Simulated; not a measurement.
Relaxed structures of C$_{2}$H$_{2}$BO (charge -1), closed shell (PBE0-D4/def2-TZVPD; forces vanish, vibrations not checked; lower isomers may exist, and structures with a doubtful reference or unclear bonds are left out; Å). Program: an electronic-structure code. Basis: def2-TZVPPD. Cores are frozen in the correlated methods.

Q: Rank them by CCSD(T) energy, lowest first, and give each one's height above the lowest. Links in brackets join atoms within 1.22 times the sum of their covalent radii (1.1 for two metals). (Judge from chemistry; the value comes from the calculation.)
A.
C₂H₂BO ([O][B]1[CH][CH]1), total charge -1
```
6
angstrom
O -1.7393 -1.0284 1.0347
B -0.7607 -0.4497 0.4525
C 0.6448 0.2133 0.3994
C -0.0187 0.1570 -0.7719
H 1.6317 0.6129 0.6690
H 0.2422 0.4950 -1.7838
```
B.
C₂H₂BO ([O][C]1[BH][CH]1), total charge -1
```
6
angstrom
O -1.6725 -0.9461 0.7954
B 0.7408 0.2426 0.4698
C -0.6408 -0.3804 0.3883
C -0.0282 0.1499 -0.7593
H 1.7609 0.6011 1.0033
H -0.2153 0.2917 -1.8245
```
C.
C₂H₂BO ([CH2][B][C][O]), total charge -1
```
6
angstrom
O 0.8803 -0.9946 2.5916
B 0.4377 -0.0439 0.2160
C 0.7340 -0.5474 1.4869
C 0.4449 0.5054 -1.1034
H 1.3568 0.8016 -1.6299
H -0.4538 0.6777 -1.7006
```

A: By the calculation: A (0.00 kcal/mol), B (20.39 kcal/mol), C (34.22 kcal/mol). Heights count from the lowest.

T1 diagnostic: at most 0.023. The restricted Hartree–Fock reference is unstable towards an unrestricted one at one or more of these structures.

For scale, one of the runs: CCSD(T)/def2-TZVPPD, 185 basis functions, launched by `dft run in.yaml --threads 2 --pin off --events-out ev --progress --plain --max-ram 4352MiB`. Time: 46 s of wall clock on 2 CPU threads of an Arm Neoverse V2; the host was shared. Peak host memory: 2 GiB.
